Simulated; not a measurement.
```yaml
crystal:
  periodic: [false, false, false]
  atoms:
    - {symbol: In, position_ang: [0.833556, 0.962367, 1.698607]}
    - {symbol: In, position_ang: [-1.050772, -1.764356, -0.534800]}
    - {symbol: Se, position_ang: [1.679322, -0.703264, -0.575466]}
    - {symbol: Se, position_ang: [0.320434, 0.993576, -1.465127]}
    - {symbol: Se, position_ang: [-1.782539, 0.511677, 0.876786]}
basis:
  gaussian: {orbitals: def2-TZVP, initial_orbitals: start.molden}
magnetization: {spin_polarized: true, initial_magnetization: 2}
hamiltonian: {xc: {name: wB97X-V}}
scf: {omitted_lower_state_checks: [starts]}
output: {orbitals: {seedname: orbitals}}
```

The file start.molden holds the orbitals of an earlier run on this structure, at another level or in another basis.

```sh
$ dft run in.yaml --threads 4 --pin off --events-out ev --progress --plain --max-ram 4787MiB
```

Problem. Does this run fit into the memory that it is given?

Solution. No. It has 244 basis functions, and the program plans for 6 GiB where 5 GiB are given.

The wB97X-V/def2-TZVP single point behind this (5 atoms in its input) lasted 2.7 s of wall time on 4 threads of Arm Neoverse V1. The host was shared, so the time is rough. The program was a development build.
